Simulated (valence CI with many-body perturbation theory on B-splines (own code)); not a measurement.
**At36+: magnetic and hyperfine properties of the levels**

Computed by configuration interaction combined with many-body perturbation theory (CI+MBPT): three valence electrons over a frozen Dirac-Fock core [Kr] 4d10, a basis of 7 s, 7 p, 7 d, 7 f, 4 g, 2 h functions for each j, with the one-electron correlation potential Σ1, the two-electron term Σ2, the three-electron term Σ3, Breit, model QED; selected CI, second order for the rest, scaled by the run's own slope (own B-spline code, finite nucleus).

No measured spectrum was set against this ion. As an estimate, large intervals hold to a few tenths of a per cent, small ones and those within an open d or f shell to about a per cent. Excitations out of the core, of the other parity, are not computed and may begin above about 211 eV (a cautious bound); beyond it only levels of the ground parity were kept, without lifetimes.

A/g_I is the dipole constant over the nuclear g factor μ/I (μ in nuclear magnetons, uniformly magnetised nucleus), B/Q the quadrupole constant per barn. Both hold the static response of the core; the bare values leave it out. Large factors of s and p1/2 electrons are usually good to 5 to 10 %; those of open d and f shells near neutrality can be off by tens of per cent, and small factors of p3/2, d and f electrons come from cancelling terms and can be off by a factor of two or in sign, in half-filled shells by more. B is blank for J = 1/2, where it vanishes, and for nearly pure S terms. Energies count from the lowest level.

Levels are named by their leading jj configuration (3d3/2^4 stands for four electrons in 3d with j = 3/2), which in mixed levels can hold well under half, so a name can repeat and another be missing. Letters in brackets count levels of one name in rising energy.

| Level | E (cm⁻¹) | g | A/g_I (MHz) | A/g_I bare | B/Q (MHz/b) | B/Q bare |
| --- | --- | --- | --- | --- | --- | --- |
| (4f5/2^3) J=9/2 | 0 | 0.787 | 8730 | 8460 | 1770 | 1630 |
| (4f5/2^3) J=3/2 | 48738 | 0.739 | 9070 | 8680 | -922 | -843 |
| (4f5/2^2 4f7/2) J=11/2 [a] | 59494 | 0.972 | 6450 | 6530 | 3130 | 2830 |
| (4f5/2^3) J=5/2 | 76731 | 0.783 | 8540 | 8230 | 1880 | 1730 |
| (4f5/2^2 4f7/2) J=9/2 [a] | 88270 | 1.003 | 6430 | 6610 | -3210 | -2950 |
| (4f5/2^2 4f7/2) J=13/2 | 95861 | 1.049 | 5830 | 6090 | 6850 | 6190 |
| (4f5/2^2 4f7/2) J=5/2 [a] | 104310 | 0.944 | 6460 | 6450 | -6250 | -5720 |
| (4f5/2^2 4f7/2) J=3/2 [a] | 105700 | 1.381 | 2020 | 2930 | -2650 | -2470 |
| (4f5/2^2 4f7/2) J=7/2 [a] | 106980 | 1.014 | 6200 | 6380 | -6670 | -6100 |
| (4f5/2^2 4f7/2) J=15/2 | 120450 | 1.084 | 5640 | 5990 | 11800 | 10600 |
| (4f5/2^2 4f7/2) J=7/2 [b] | 125490 | 1.056 | 5210 | 5430 | 3660 | 3300 |
| (4f5/2^2 4f7/2) J=11/2 [b] | 143500 | 1.076 | 5360 | 5660 | 3760 | 3310 |
| (4f5/2^2 4f7/2) J=1/2 | 144270 | 0.295 | 17900 | 17000 |  |  |
| (4f5/2^2 4f7/2) J=3/2 [b] | 145070 | 1.085 | 5650 | 6010 | 1840 | 1720 |
| (4f5/2^2 4f7/2) J=5/2 [b] | 147350 | 1.143 | 5020 | 5490 | 5400 | 4950 |
| (4f5/2 4f7/2^2) J=13/2 [a] | 148440 | 0.997 | 5770 | 5860 | 9280 | 8450 |
| (4f5/2^2 4f7/2) J=9/2 [b] | 149220 | 1.146 | 4510 | 4940 | 3170 | 2820 |
| (4f5/2 4f7/2^2) J=9/2 [a] | 169390 | 1.075 | 5430 | 5730 | -3180 | -2880 |
| (4f5/2 4f7/2^2) J=15/2 | 172540 | 1.058 | 5310 | 5540 | 13400 | 12100 |
| (4f5/2 4f7/2^2) J=7/2 [a] | 172970 | 1.047 | 5100 | 5270 | -6190 | -5650 |
| (4f5/2 4f7/2^2) J=11/2 [a] | 178110 | 1.056 | 5090 | 5300 | 3200 | 2870 |
| (4f5/2 4f7/2^2) J=3/2 [a] | 183880 | 1.219 | 2410 | 2850 | -873 | -766 |
| (4f5/2 4f7/2^2) J=5/2 [a] | 196150 | 1.182 | 3750 | 4210 | -6590 | -6020 |
| (4f5/2 4f7/2^2) J=9/2 [b] | 204140 | 1.036 | 5130 | 5280 | 5280 | 4820 |
| (4f5/2 4f7/2^2) J=11/2 [b] | 206500 | 1.120 | 4850 | 5230 | 1580 | 1400 |
| (4f5/2 4f7/2^2) J=1/2 | 209620 | 0.358 | 14900 | 14000 |  |  |
| (4f5/2 4f7/2^2) J=7/2 [b] | 210310 | 1.358 | 2210 | 3080 | 10800 | 9800 |
| (4f5/2 4f7/2^2) J=13/2 [b] | 216550 | 1.059 | 5470 | 5730 | 8030 | 7340 |
| (4f5/2 4f7/2^2) J=3/2 [b] | 222260 | 1.013 | 6030 | 6180 | 5570 | 5040 |
| (4f5/2 4f7/2^2) J=17/2 | 222350 | 1.054 | 5390 | 5620 | 21800 | 19800 |
| (4f5/2 4f7/2^2) J=5/2 [b] | 234480 | 1.007 | 6640 | 6840 | -270 | -214 |
| (4f7/2^3) J=15/2 | 239780 | 1.052 | 4770 | 4930 | 12900 | 11700 |
| (4f7/2^3) J=9/2 | 244010 | 1.118 | 4330 | 4650 | -3300 | -2990 |
| (4f5/2^2 4f7/2) J=7/2 [c] | 271850 | 1.074 | 4180 | 4360 | 15400 | 14100 |
| (4f7/2^3) J=3/2 | 273240 | 1.069 | 4550 | 4740 | -6820 | -6180 |
| (4f5/2 4f7/2^2) J=7/2 [c] | 273850 | 1.025 | 5830 | 6010 | 4130 | 3740 |
| (4f7/2^3) J=11/2 | 275040 | 1.096 | 4490 | 4760 | 2630 | 2410 |
| (4f5/2 4f7/2^2) J=9/2 [c] | 278770 | 1.074 | 5320 | 5610 | 4240 | 3910 |
| (4f7/2^3) J=5/2 | 294810 | 1.125 | 4890 | 5290 | 9960 | 9020 |
| (4f7/2^3) J=7/2 | 374900 | 1.109 | 4470 | 4780 | 8330 | 7590 |

Cost: the calculation behind this took 68 s of wall time on one thread of Intel Xeon at 2.3 GHz. The host was shared, so the time is rough.
